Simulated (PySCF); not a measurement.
**How the electrostatic solvation energy scales with the dielectric constant**

System: BeCl, charge +1, singlet, geometry from GFN2-xTB (such geometries of metal compounds can be far from the true shape). Level: M062X/def2-SVP in PySCF. Sums are taken with unrounded values, so a last digit can differ.

IEF-PCM at a fixed geometry gives E(solvent) - E(gas) = -94.64 kcal/mol in dimethylsulfoxide (ε = 46.826). Other solvents: chloroform (ε = 4.7113), toluene (ε = 2.3741), n-hexane (ε = 1.8819).

Q: Estimate the other solvents by scaling with f(ε) = 1 - 1/ε (Born, for a charge).

A: f = 0.9786 for dimethylsulfoxide; each estimate is -94.64 × f(ε)/0.9786.
| solvent | f(ε) | estimate (kcal/mol) | IEF-PCM run (kcal/mol) |
|---|---|---|---|
| chloroform | 0.7877 | -76.18 | -74.25 |
| toluene | 0.5788 | -55.97 | -53.28 |
| n-hexane | 0.4686 | -45.32 | -42.67 |
A sphere with this energy has the Born radius q²f/(2|ΔE|) = 1.72 Å. Cavity and dispersion terms are in neither column.
